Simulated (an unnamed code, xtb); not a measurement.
One start relaxed at several levels (xtb for GFN2-xTB, else the unnamed code in def2-TZVP; the unnamed code runs unrestricted): Al3O, start arrangement: rhombus, atoms in the order Al-Al-O-Al.

```xyz
4

Al    -1.0305     0.1870     0.2842
Al    -0.0997     1.3892    -1.2751
O      1.0305    -0.1870    -0.2842
Al     0.0997    -1.3892     1.2751
```
Charge 0, spin multiplicity 2.

Bonds are judged by distance (1.2 times the sum of covalent radii, 1.32 for bridging hydrogen, 1.5 where pieces are held stiffly; atoms across a flat four-ring of two O, N, S or halogen bridges, and doubly bridged s-block atoms, are not joined).

The multiplicity alone is fixed; the levels may sit in different spatial states.

| level | first stationary point | lowering from it (kcal/mol) | final structure | point group | Al–Al bonds (Å) | Al–O bonds (Å) | lowest mode (cm⁻¹) | rough cost (core-s, shared machine) |
|---|---|---|---|---|---|---|---|---|
| GFN2-xTB | minimum | 0.0 | network as at the start; planar, 5 bonds (2 Al with 2 neighbours, 1 Al with 3 neighbours, 1 O with 3 neighbours) | C2v | 2.640 | 1.751 to 2.070 | 162 | - |
| PBE0-D3(BJ) | minimum | 0.0 | network as at the start; planar, 5 bonds (2 Al with 2 neighbours, 1 Al with 3 neighbours, 1 O with 3 neighbours) | C2v | 2.834 | 1.806 to 1.972 | 146 | 100 |

The multiplicity was held at 2; other spin states were not compared, and one may lie lower.
GFN2-xTB: This xTB method has no spin polarisation; the multiplicity only sets the occupations.
PBE0-D3(BJ): At the end point <S²> = 0.77.
